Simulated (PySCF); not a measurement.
# Distorted geometries of Yb(CH3)3

Yb(CH3)3 (singlet in the valence; each metal's 4f electrons, 13 of them, lie in its core potential, out of spins and levels). PySCF 2.14.0, RKS BP86, Yb lcecp-1-SVP with ECP59, C def2-SVP, H def2-SVP; non-relativistic Hamiltonian with scalar-relativistic core potentials where named; density fitting; no spin-orbit coupling. Relaxed geometry:

```xyz
13

Yb    0.0000    0.0000   -0.8087
C     2.1743   -0.0042    0.0258
H     2.9553    0.3418   -0.6953
H     2.2469    0.6792    0.9059
H     2.4920   -1.0133    0.3792
C    -1.0835    1.8851    0.0258
H    -1.7736    2.3885   -0.6953
H    -1.7116    1.6063    0.9059
H    -0.3684    2.6648    0.3792
C    -1.0908   -1.8809    0.0258
H    -1.1817   -2.7302   -0.6953
H    -0.5353   -2.2855    0.9059
H    -2.1236   -1.6515    0.3792
```

Problem. Order these distorted geometries by energy above the relaxed one, lowest first.
A.
```xyz
13

Yb   -0.0330    0.1596   -0.7955
C     2.3005    0.0961    0.0526
H     2.7492    0.3727   -0.6188
H     2.4557    0.6060    0.9478
H     2.4191   -1.0905    0.4118
C    -1.0773    1.8265   -0.1104
H    -1.8349    2.4253   -0.6883
H    -1.6885    1.5267    0.8635
H    -0.5081    2.6154    0.3868
C    -1.0050   -1.9152    0.1015
H    -1.1607   -2.7420   -0.5515
H    -0.3577   -2.0771    0.8396
H    -2.2594   -1.8035    0.1990
```
B.
```xyz
13

Yb   -0.1497   -0.0191   -0.7688
C     2.2723    0.0016    0.0408
H     2.9901    0.2894   -0.8323
H     2.2268    0.7790    0.7522
H     2.5734   -1.0735    0.4407
C    -1.1383    2.1243    0.0904
H    -1.7544    2.3880   -0.7885
H    -1.6293    1.6779    0.8897
H    -0.4015    2.5863    0.3235
C    -1.1075   -1.7222    0.0991
H    -1.1159   -2.8894   -0.5198
H    -0.4302   -2.3168    0.9635
H    -2.3358   -1.8254    0.3479
```
C.
```xyz
13

Yb   -0.0749   -0.1843   -0.7889
C     2.2134   -0.0920    0.0528
H     2.8206    0.3634   -0.4935
H     2.1999    0.8237    0.9932
H     2.5001   -1.0060    0.4499
C    -1.0687    1.8872    0.0158
H    -1.7423    2.4579   -0.6854
H    -1.8069    1.6511    0.8042
H    -0.2433    2.6190    0.2561
C    -1.0210   -1.9645    0.0629
H    -1.1693   -2.8507   -0.8414
H    -0.4343   -2.0573    0.8899
H    -2.1732   -1.6476    0.3226
```

Solution. C (2.48 eV), B (3.20 eV), A (3.83 eV).

Problem. Which forces (eV/Å) act in the one that lies 3.83 eV up?

Solution. 
```
Yb    2.11  -3.53  -0.64
C   -11.29  -9.28  12.85
H    10.11   5.31 -13.87
H     0.47   1.55   2.01
H     0.01   2.58  -1.35
C    -3.24   2.34   2.54
H     0.08  -0.30  -0.05
H     0.55  -0.08  -1.42
H     0.96   0.66   0.08
C    -6.04   3.20  -4.41
H     0.85  -1.54  -1.23
H     2.46  -1.18   4.40
H     2.98   0.25   1.09
```
Forces carry noise of the integration grid, about 0.01 to 0.03 eV/Å.

No frequency check is given that shows the relaxed geometry to be a minimum, and it was reached by following one of several unstable modes of a saddle point. An lcecp potential fixes the number of 4f electrons, so in runs with it no electron can move into or out of that shell.

Run times: 4 timed runs behind this (inputs of 13 atoms) took 14 s to 4.6 min of wall time each, on 2 threads of Intel Xeon Platinum 8259CL (Skylake/Cascade Lake). The hosts were shared with other jobs.
